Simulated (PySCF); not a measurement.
Spinor energies of Bk⁹³⁺ (berkelium, charge +93)

Start: [He] 2s2. Calculated with PySCF 2.14 in an uncontracted even-tempered set (16 s from 24 bohr⁻², ratio 2.6; 14 p from 32 bohr⁻², ratio 2.6; 7 d from 33 bohr⁻², ratio 2.8; 4 f from 610 bohr⁻², ratio 2.8): generalised Hartree-Fock with the X2C-1e Hamiltonian and a Gaussian nucleus; spin-orbit coupling (SO) screened by Boettger's factors.

| spinor shell | electrons | ε, screened SO (eV) | weight of nominal j (screened SO) | rms radius, screened SO (bohr) |
| --- | --- | --- | --- | --- |
| 1s1/2 | 2 | -146014.9 | 1.000 | 0.0140 |
| 2s1/2 | 2 | -37026.9 | 1.000 | 0.0550 |

```csv
quantity,screened SO
E (hartree),-13658.75650
M_J,0
⟨J²⟩,0.000
⟨L²⟩,0.000
⟨S²⟩,0.000
```

Breit and QED terms are absent; they matter most for the inner s and p1/2 levels.

Densities and radii are taken from the X2C orbitals without a picture-change correction, which distorts them close to the nucleus.
